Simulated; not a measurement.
Results of a calculation; reference values are marked as such.
All-electron atom: Ti III in [Ne] 3s1.75 3p6 3d2 4p0.25 (fractional occupations, a model configuration). Level of theory: scalar-relativistic Kohn-Sham, BLYP, spin-polarised, spherical densities, point nucleus; open shells are filled with parallel spins first (a radial shooting solver on a logarithmic mesh with Libxc functionals).

Normalised radial functions P(r) = r R(r), r in bohr:

r          3d up
0.004458  0.0000
0.005108  0.0000
0.005852  0.0000
0.006651  0.0000
0.00762   0.0000
0.00873   0.0000
0.01      0.0001
0.01146   0.0001
0.01302   0.0001
0.01492   0.0002
0.01709   0.0003
0.01958   0.0004
0.02226   0.0006
0.0255    0.0009
0.02922   0.0014
0.03347   0.0020
0.03835   0.0029
0.04359   0.0041
0.04994   0.0059
0.05721   0.0085
0.06555   0.0121
0.07509   0.0171
0.08535   0.0235
0.09778   0.0326
0.112     0.0449
0.1283    0.0613
0.147     0.0826
0.1671    0.1082
0.1915    0.1422
0.2194    0.1842
0.2513    0.2348
0.2879    0.2942
0.3273    0.3577
0.3749    0.4320
0.4296    0.5108
0.4921    0.5906
0.5638    0.6669
0.6408    0.7312
0.7342    0.7857
0.8411    0.8200
0.9637    0.8302
1.104     0.8150
1.255     0.7784
1.438     0.7188
1.647     0.6420
1.887     0.5530
2.145     0.4634
2.457     0.3675
2.815     0.2764
3.225     0.1954
3.695     0.1284
4.2       0.0802
4.811     0.0443
5.512     0.0219
6.315     0.0095
7.235     0.0036
8.223     0.0012
9.421     0.0003
10.79     0.0001

3d up: eigenvalue -22.249 eV, 0 radial nodes, <r> = 1.37 bohr, 90 % of the charge inside 2.33 bohr.

Time and hardware: the calculation behind this took 0.17 s of wall time on one thread (processor not recorded).
